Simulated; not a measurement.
Correlation energies from several functionals, in hartree. Species: No2+ [Rn] 5f14; Bh [Rn] 5f14 6d5 7s2. Calculated with a radial shooting solver on a logarithmic mesh with Libxc functionals: non-relativistic Kohn-Sham, LDA (Slater exchange, Perdew-Wang correlation), spin-polarised, spherical densities, point nucleus. Every spin shell is full or empty, so the densities are truly spherical. Functionals are evaluated on that one density, not self-consistently.

PW92: No2+ -10.912; Bh -11.543
PZ: No2+ -10.926; Bh -11.554
Wigner: No2+ -5.4573; Bh -5.7136
PBE: No2+ -6.5820; Bh -6.9781
PBEsol: No2+ -7.3216; Bh -7.7626
P86: No2+ -7.3579; Bh -7.8090
PW91: No2+ -7.0381; Bh -7.4595
AM05: No2+ -10.341; Bh -10.947
OP (B88): No2+ -5.5389; Bh -5.8198
revTPSS: No2+ -6.6229; Bh -7.0220
SCAN: No2+ -6.6455; Bh -7.0533
r2SCAN: No2+ -6.6492; Bh -7.0552
B95: No2+ -8.2394; Bh -8.7285
Tao-Mo: No2+ -6.4657; Bh -6.8538

Run times: of two timed runs behind this, the shorter needed 0.5 s of wall time and the longer 0.52 s, on one thread (processor not recorded).
